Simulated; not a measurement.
The numbers below are computed, except where a source is named.
All-electron atom: the technetium ion Tc+ in [Kr] 4d4.75 5s1 5d0.25 (fractional occupations, a model configuration).

Code: a radial shooting solver on a logarithmic mesh with Libxc functionals. Model: Dirac Kohn-Sham, XLYP, spin-unpolarised, spherical densities, finite nucleus; open shells fill j = l - 1/2 first; Fermi nuclear charge, rms radius 4.4112 fm.

Energy parts (Ry):
| part | energy |
|---|---|
| total | -8573.63977 |
| kinetic | 8906.27414 |
| electron-nucleus | -20687.25330 |
| Hartree | 3465.75616 |
| exchange-correlation | -258.41677 |

Orbitals (lengths in bohr, moments of r in powers of bohr; <r^-3> diverges for s and p1/2; r(max) is where P^2 peaks):
| orbital | occ. | eigenvalue (Ry) | r(max) | <r^-3> | <r^2> | <r^4> | small-component weight |
|---|---|---|---|---|---|---|---|
| 1s1/2 | 2 | -1534.137 | 0.02228 | - | 0.001586 | 6.517e-06 | 2.46e-02 |
| 2s1/2 | 2 | -219.4181 | 0.1263 | - | 0.02631 | 0.001195 | 5.07e-03 |
| 2p1/2 | 2 | -202.4059 | 0.09812 | - | 0.01982 | 0.0007905 | 5.08e-03 |
| 2p3/2 | 4 | -193.7078 | 0.1020 | 2595 | 0.02118 | 0.0008900 | 4.91e-03 |
| 3s1/2 | 2 | -38.76754 | 0.3725 | - | 0.1976 | 0.06043 | 1.37e-03 |
| 3p1/2 | 2 | -32.23039 | 0.3594 | - | 0.1949 | 0.06196 | 1.31e-03 |
| 3p3/2 | 4 | -30.77610 | 0.3688 | 439.9 | 0.2050 | 0.06834 | 1.27e-03 |
| 3d3/2 | 4 | -19.20547 | 0.3097 | 64.99 | 0.1893 | 0.06901 | 1.15e-03 |
| 3d5/2 | 6 | -18.92590 | 0.3124 | 61.80 | 0.1925 | 0.07123 | 1.14e-03 |
| 4s1/2 | 2 | -6.07015 | 0.9484 | - | 1.264 | 2.416 | 3.21e-04 |
| 4p1/2 | 2 | -4.15669 | 1.005 | - | 1.514 | 3.630 | 2.73e-04 |
| 4p3/2 | 4 | -3.93796 | 1.030 | 66.24 | 1.594 | 4.033 | 2.61e-04 |
| 4d3/2 | 4 | -1.15440 | 1.256 | 5.339 | 3.245 | 20.72 | 1.44e-04 |
| 4d5/2 | 0.75 | -1.13211 | 1.268 | 5.030 | 3.317 | 21.69 | 1.41e-04 |
| 5s1/2 | 1 | -0.91322 | 2.584 | - | 10.08 | 156.3 | 4.58e-05 |
| 5p1/2 | 0 | -0.57970 | 3.139 | - | 15.60 | 385.2 | 2.97e-05 |
| 5p3/2 | 0 | -0.56173 | 3.223 | 5.457 | 16.37 | 423.3 | 2.84e-05 |
| 6s1/2 | 0 | -0.28238 | 6.688 | - | 59.30 | 5046 | 1.04e-05 |
| 5d3/2 | 0.25 | -0.22605 | 5.730 | 0.2843 | 52.16 | 4318 | 1.07e-05 |
| 5d5/2 | 0 | -0.22486 | 5.769 | 0.2732 | 52.76 | 4410 | 1.06e-05 |

The highest occupied level is 5d3/2 at -3.076 eV. The configuration is held as typed, so some empty levels lie below it. The density falls to 0.001 e/bohr^3 at r = 4.25 bohr.

Timing: the calculation behind this took 0.22 s of wall time on one thread (processor not recorded).
